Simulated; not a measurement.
Abridged output of a molecular run:

```
Functional definition: HF
1614 factors; integrals over basis functions are off by at most 1.1e-3 eV
mean field evaluation 1: about -82505.9250 eV, gradient 4.6e1 eV
mean field evaluation 2: about -82506.2022 eV, gradient 4.7e1 eV
mean field evaluation 4: about -82510.6028 eV, gradient 4.0e0 eV
mean field evaluation 8: about -82510.6675 eV, gradient 2.9e-1 eV
mean field -82510.66789354 eV, -3032.2111173481 hartree, gradient 4.1e-6 eV, S^2 0.000000; 0 other end points of the search recorded, 0 dependent functions left out
17 core orbitals not correlated: weight in the atoms' cores, before any rotation towards them, 1.000 or more for the frozen orbitals, at most 0.000 for the correlated occupied ones
reference -82510.66789354 eV, -3032.2111173481 hartree; 21, 21 occupied and 229, 229 virtual orbitals, 1614 factors
second order -27.90816742 eV of doubles, -0.00000000 eV of singles
cycle   1  -28.12340719 eV  change   -2.2e-1 eV  update   1.0e-1
cycle   2  -28.73461275 eV  change   -6.1e-1 eV  update   2.8e-2
cycle   3  -28.84762511 eV  change   -1.1e-1 eV  update   1.4e-2
cycle   4  -28.83371805 eV  change    1.4e-2 eV  update   3.1e-3
cycle   5  -28.83344361 eV  change    2.7e-4 eV  update   1.5e-3
cycle   6  -28.83413951 eV  change   -7.0e-4 eV  update   4.7e-4
cycle   7  -28.83385878 eV  change    2.8e-4 eV  update   2.2e-4
cycle   8  -28.83378962 eV  change    6.9e-5 eV  update   7.5e-5
cycle   9  -28.83382429 eV  change   -3.5e-5 eV  update   3.1e-5
perturbative correction -1.06714078 eV, -0.0392167005 hartree
Total energy: -82540.56885862 eV, -3033.3099575471 hartree
```

Its atoms:

Cartesian coordinates in Å:
```
N 1.299 -0.433 -1.130
C 0.316 0.612 -0.850
Si -0.842 0.228 0.568
O 0.113 -0.037 1.874
Br -1.970 -1.643 0.085
H 0.829 -1.294 -1.387
H 1.837 -0.637 -0.296
H -0.265 0.816 -1.754
H 0.842 1.546 -0.621
H -1.878 1.256 0.846
H -0.281 -0.413 2.663
```

(1) Which basis set was used?
A. def2-SVP
B. def2-TZVPP
C. cc-pV(D+d)Z
D. cc-pV(Q+d)Z

(2) Write the keys of the input that set method, charge and spin (a neutral closed shell needs none for the last two).

Answers

(1) B. It gives 267 functions.

(2) 
```yaml
correlation: {method: ccsd_t}
```

Wall-clock time of a run on this molecule (11 atoms): CCSD(T)/def2-TZVPP single point, 3.6 s. It ran on one NVIDIA H100 GPU, with 2 threads of AMD EPYC 7R13. The host and GPU were shared with other jobs. The program was a development build.
